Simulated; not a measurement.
`C[SiH2][BH][ZnH]` + H₂S → `C[SiH2]BS` + `[ZnH2]`  (cleavage of the B–Zn bond)

Gas-phase electronic energies from the program, PBE0-D4/def2-TZVP geometries. CCSD(T)/CBS is the MP2 limit (def2-TZVPP, def2-QZVPP) plus CCSD(T) − MP2 in def2-TZVPP, frozen cores. This one scheme is used for every species. DFT in def2-TZVPP. B3LYP here is the variant with VWN-RPA as its local correlation; programs differ in this. Scalar relativity is left out up to krypton. Each species was taken in one conformer, which may not be the lowest.

| level | ΔE (kJ/mol) |
| --- | --- |
| PBE-D4 | -127.3 |
| B3LYP | -122.8 |
| SCS-MP2/def2-TZVPP | -125.4 |
| CCSD/CBS(def2) | -116.9 |

**Question.** What does CCSD(T)/CBS give? (Estimate.)

**Answer.** The calculation gave: -120.2 kJ/mol. The listed levels differ from it by -7.1, -2.6, -5.2, 3.3 kJ/mol.

Largest T1 diagnostic among the species: 0.016.

In def2-TZVPP, CCSD(T) changes the Hartree–Fock value by −3.8 kJ/mol (the triples alone add −3.3 kJ/mol) and MP2 by −10.1 kJ/mol.

Wall-clock times of runs on species here: CCSD(T)/def2-TZVPP single point (2 runs), 0.3 s to 4.4 min each. They ran on 2 threads of AMD EPYC 9B14 (where recorded). Some shared hosts; development build.
